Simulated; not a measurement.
C10H16⁺, a cluster cut from cubic diamond. Charge 1, multiplicity 2. Geometry PBE-D4/def2-SVP, that of the neutral singlet.

Cartesian coordinates in Å:
```
C 1.080 -0.891 -0.653
C -1.174 0.192 -0.985
C 0.610 1.376 0.349
C -0.515 -0.677 1.289
C 1.685 0.484 -0.304
C -0.563 1.564 -0.635
C -0.094 -0.697 -1.634
C 0.563 -1.564 0.635
C -1.685 -0.484 0.304
C 0.094 0.697 1.634
H 1.856 -1.532 -1.123
H -2.019 0.330 -1.694
H 1.048 2.366 0.600
H -0.886 -1.164 2.217
H 2.080 0.971 -1.222
H 2.546 0.356 0.388
H -0.209 2.071 -1.559
H -1.337 2.223 -0.184
H 0.269 -0.230 -2.576
H -0.527 -1.683 -1.911
H 0.142 -2.566 0.399
H 1.404 -1.728 1.343
H -2.147 -1.466 0.062
H -2.480 0.138 0.771
H 0.927 0.574 2.361
H -0.668 1.340 2.126
```

B3LYP takes the VWN-RPA correlation. Single mean-field runs in def2-TZVP are fitted with def2-universal-jkfit. At PBE-D4/def2-TZVP the gap within one spin of the charge 1 doublet nearly closes, so an electron or hole may be smeared out by delocalisation error.

Question: Estimate the α-spin orbital energies around the gap (eV) with PBE-D4/def2-TZVP, B3LYP-D4/def2-TZVP, PBE0-D4/def2-TZVP.

Answer: 
| orbital | PBE-D4/def2-TZVP | B3LYP-D4/def2-TZVP | PBE0-D4/def2-TZVP |
| --- | --- | --- | --- |
| HOMO−5 | -12.59 | -13.80 | -14.01 |
| HOMO−4 | -12.59 | -13.80 | -14.01 |
| HOMO−3 | -12.57 | -13.79 | -13.99 |
| HOMO−2 | -11.65 | -12.80 | -12.98 |
| HOMO−1 | -11.54 | -12.69 | -12.85 |
| HOMO | -11.54 | -12.69 | -12.85 |
| LUMO | -4.14 | -3.62 | -3.32 |
| LUMO+1 | -2.85 | -2.35 | -2.00 |
| LUMO+2 | -2.83 | -2.34 | -1.99 |
| LUMO+3 | -2.83 | -2.34 | -1.99 |
| LUMO+4 | -2.69 | -2.11 | -1.81 |
| LUMO+5 | -2.68 | -2.10 | -1.80 |
| β HOMO | -11.44 | -12.54 | -12.69 |
| β LUMO | -11.37 | -11.25 | -11.10 |

Wall time of the runs with 26 atoms in the input: B3LYP-D4/def2-TZVP single point, 10 s; PBE-D4/def2-TZVP single point, 13 s; PBE0-D4/def2-TZVP single point, 17 s. They ran on one NVIDIA H100 GPU, with 2 threads of AMD EPYC 7R13. Launch command: `dft run in.yaml --threads 2 --pin off --events-out ev --progress --plain --max-ram 32768MiB --backend cuda --devices 0, --max-vram 18GiB`. Each time covers all that its run computed. The hosts and some GPUs were shared, so the times are rough. The program was a development build.
